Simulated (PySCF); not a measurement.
# Simulated absorption spectrum

C8H9FO.
Cartesian coordinates in Å at the PBE0-D3(BJ)/def2-SVP level; atoms count from 1:
```xyz
19
C8H9FO angstrom
C     -0.9586    2.9712    0.5699
C     -0.9606    1.7857    0.3158
C     -0.9629    0.3876    0.0089
C     -1.9823   -0.4294    0.3213
C     -2.0103   -1.8794   -0.0059
F     -2.5040   -2.5933    1.0604
O      0.0943   -0.0861   -0.7208
C      1.3680    0.0211   -0.2168
C      1.6345    0.2122    1.0780
C      2.3682   -0.1351   -1.3087
H     -0.9605    4.0221    0.7941
H     -2.8586   -0.0060    0.8177
H     -2.6698   -2.0675   -0.8740
H     -1.0020   -2.2437   -0.2572
H      2.6707    0.2852    1.4069
H      0.8458    0.3021    1.8267
H      2.2508    0.6710   -2.0500
H      2.2078   -1.0876   -1.8381
H      3.3909   -0.1150   -0.9133
```

The calculation used PySCF 2.14.0, density-fitted response routines, TDDFT CAM-B3LYP/def2-SVPD, vertical, gas phase, core orbitals frozen in the response.

Each state is given a Gaussian of 0.25 eV full width at half maximum, with ε(max) = 2.175×10⁸ f / Δν̃ (Δν̃ the width in cm⁻¹). The width is an assumption, not a result. The curve ends short of the highest state used, and states not computed would add to its high-energy end.

λ (nm), ε (L mol⁻¹ cm⁻¹) and a bar:
```
    184.2       8523 #######
    186.1       4101 ####
    188.0       2239 ##
    189.9       1317 #
    191.7        675 #
    193.6        250 
    195.5         68 
    197.3         17 
    199.2         12 
    201.1         34 
    203.0         84 
    204.8        164 
    206.7        309 
    208.6        625 #
    210.5       1374 #
    212.3       2867 ##
    214.2       5840 #####
    216.1      10924 #########
    217.9      17893 ###############
    219.8      26311 #######################
    221.7      32895 ############################
    223.6      34667 ##############################
    225.4      31327 ###########################
    227.3      24572 #####################
    229.2      17506 ###############
    231.1      11994 ##########
    232.9       8394 #######
    234.8       5737 #####
    236.7       3750 ###
    238.5       2317 ##
    240.4       1251 #
    242.3        599 #
    244.2        253 
    246.0        100 
    247.9         34 
    249.8         10
```

(1) Locate the maxima and give the states behind the curve.

(2) Coming from long wavelengths, where does ε first pass 100 L mol⁻¹ cm⁻¹?

(3) On this curve, what absorbance would a 10⁻⁵ mol/L sample give at 193 nm over a 1 cm path?

## Answers

(1) 223 nm (5.55 eV), ε about 35000, made up of S2 (95%) (ε in L mol⁻¹ cm⁻¹; maxima over ε = 5, shares over 10%). At its high-energy end, 6.73 eV, the curve is still rising (ε about 8400, from S5 and S6). The states used: S1 5.34 eV (f 0.049); S2 5.55 eV (f 0.306); S3 5.72 eV (f 0.034); S4 5.96 eV (f 0.0018); S5 6.61 eV (f 0.015); S6 6.87 eV (f 0.154); S7 6.96 eV (f 0.019); S8 7.07 eV (f 0.132); S9 7.15 eV (f 0.051); S10 7.33 eV (f 0.033).

(2) At about 246 nm (5.04 eV), 0.30 eV below S1.

(3) 193 nm is 6.424 eV, where ε is about 350 L mol⁻¹ cm⁻¹, so A = ε c l ≈ 0.0035 (Beer–Lambert, with the gas-phase spectrum and the assumed width).

The vertical ionisation energy (ΔSCF) is 8.91 eV, 1.58 eV above S10.

One conformer stands for the species.

Cost: the TDDFT CAM-B3LYP/def2-SVPD run behind this (19 atoms in its input) took 13 min on one thread of Arm Neoverse N1, with a peak memory of 1.3 GiB. The host was shared with other jobs.
